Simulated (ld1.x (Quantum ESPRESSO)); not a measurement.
# Plane-wave convergence, ultrasoft potential for Cm

```
Element                 : Cm
Generator               : ld1.x (Quantum ESPRESSO) 7.5
Type                    : ultrasoft
Functional              : PBE
Relativity              : fully relativistic
Frozen core             : [Xe] 4f14 5d10 5f7
Valence charge          : 11
Reference configuration : 6s2 6p6 6d1 7s0 7p0 (charge +2)
Partial waves           : 6s (bound): rcut 1.70, rcutus 1.95 bohr; 7s (bound, empty): rcut 1.70, rcutus 1.95 bohr; 6p (bound): rcut 2.25, rcutus 2.50 bohr; 7p (bound, empty): rcut 2.25, rcutus 2.50 bohr; 6d (bound): rcut 2.70, rcutus 3.80 bohr; 6d channel at 0.5 Ry: rcut 2.70, rcutus 3.80 bohr
Local potential         : all-electron potential smoothed inside 3.25 bohr (lloc = -1)
Core correction         : none
Augmentation charge     : PSQ, radius 1.25 bohr
```

Open shells are filled in proportion to 2j + 1 (rel_dist='average').

The pseudo-atom Hamiltonian at the reference potential is diagonalised in spherical Bessel functions j_l(qr) that vanish at 20 bohr, with q² up to the cutoff. All-electron valence levels (Ry): 6s -5.1152, 7s -1.1671, 6p1/2 -3.5925, 7p1/2 -0.8598, 6p3/2 -2.7142, 7p3/2 -0.7467, 6d3/2 -1.1029, 6d5/2 -1.0429.

Problem. How do the lowest levels (Ry) of each channel move with the cutoff, and are there ghosts?

Solution.

```csv
cutoff (Ry),s #1,s #2,s #3,p1/2 #1,p1/2 #2,p3/2 #1,p3/2 #2,d3/2 #1,d3/2 #2,d5/2 #1,d5/2 #2,f #1,Σ f·Δε (mRy)
8,-5.0394,-1.1473,-0.4721,-3.5578,-0.7811,-2.6892,-0.7184,-1.1025,-0.4189,-1.0425,-0.4066,-0.3365,321.2
10,-5.0906,-1.1591,-0.4757,-3.5821,-0.7942,-2.7070,-0.7271,-1.1027,-0.4191,-1.0427,-0.4067,-0.3366,99.1
12,-5.1092,-1.1639,-0.4771,-3.5901,-0.8078,-2.7127,-0.7341,-1.1029,-0.4191,-1.0428,-0.4068,-0.3367,22.9
15,-5.1141,-1.1656,-0.4776,-3.5920,-0.8347,-2.7138,-0.7426,-1.1029,-0.4191,-1.0428,-0.4068,-0.3367,4.8
18,-5.1149,-1.1665,-0.4779,-3.5920,-0.8511,-2.7139,-0.7455,-1.1029,-0.4191,-1.0428,-0.4068,-0.3367,2.8
21,-5.1149,-1.1668,-0.4780,-3.5923,-0.8580,-2.7140,-0.7463,-1.1029,-0.4191,-1.0428,-0.4068,-0.3367,1.7
25,-5.1150,-1.1669,-0.4780,-3.5924,-0.8591,-2.7141,-0.7464,-1.1029,-0.4191,-1.0428,-0.4068,-0.3367,0.7
30,-5.1152,-1.1670,-0.4780,-3.5924,-0.8594,-2.7141,-0.7465,-1.1029,-0.4191,-1.0428,-0.4068,-0.3367,0.4
35,-5.1152,-1.1670,-0.4780,-3.5925,-0.8596,-2.7142,-0.7465,-1.1029,-0.4191,-1.0428,-0.4068,-0.3367,0.1
400,-5.1153,-1.1671,-0.4780,-3.5925,-0.8597,-2.7142,-0.7465,-1.1029,-0.4191,-1.0428,-0.4068,-0.3367,0.0
```

Result: no extra level below or beside the all-electron valence levels (s, p1/2, p3/2, d3/2, d5/2, f tested); 10 mRy is reached at 15 Ry and 1 mRy at 25 Ry.

Test run stopped at test 4 of 7 (negative rho).

Run time: the calculation behind this needed 3.4 s on one thread (processor not recorded).
